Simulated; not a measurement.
Reactions of F₂GeH₄N₂, SMILES `[NH2][Ge]([NH2])([F])[F]`.

Program: an electronic-structure code. Geometries: PBE0-D4/def2-TZVP. ΔE: electronic, gas phase. CBS: MP2 limit from def2 TZ/QZ plus the TZ coupled-cluster correction, frozen cores. This one scheme is used for every species, atoms too. No spin–orbit coupling; open shells (•) take unrestricted orbitals. Spin–orbit coupling would lower the free atoms: a little for F; clearly for Ge. For Ge outer-core shells are correlated without core-valence functions, so the limit isn't a true one: a few kJ/mol of doubt a bond, and 10 to 20 or more in all where bonds break to atoms. Scalar relativity is left out up to krypton. Each species was taken in one conformer, which may not be the lowest.

**Question.** Order these by ΔE at CCSD(T)/CBS, lowest first. (An estimate is asked.)
A. `[NH2][Ge]([NH2])([F])[F]` → F₂ + `[NH2][Ge][NH2]`
B. `[NH2][Ge]([NH2])([F])[F]` + H₂O → `[NH2][Ge]([NH2])([OH])[F]` + H–F
C. `[NH2][Ge]([NH2])([F])[F]` + H–F → `[NH2][Ge]([F])([F])[F]` + NH₃
D. `[NH2][Ge]([NH2])([F])[F]` + `OCCCS` → `[NH2][Ge]([NH2])([OH])[F]` + `FCCCS`
E. `[NH2][Ge]([NH2])([F])[F]` → `[F][Ge][F]` + `NN`
F. `[NH2][Ge]([NH2])([F])[F]` → 2 F• + Ge• + 4 H• + 2 N•
G. `[NH2][Ge]([NH2])([F])[F]` + NH₃ → `[NH2][Ge]([NH2])([NH2])[F]` + H–F

**Answer.** C (-0.30 eV), D (+0.19 eV), B (+0.29 eV), G (+0.55 eV), E (+2.80 eV), A (+7.74 eV), F (+33.12 eV).

Largest T1 diagnostic: 0.015, for `[F][Ge][F]`.

Wall-clock times of runs on species here (2 to 13 atoms): PBE0-D4/def2-TZVP relaxation (13 runs), 0.76 to 53 s each; PBE0-D4/def2-TZVP vibrational analysis (12 runs), 0.8 s to 3.2 min each. They ran on 2 to 4 threads of various AMD EPYC, Arm Neoverse and Intel Xeon processors (where recorded). Some hosts were shared, so the times are rough. The program was a development build.
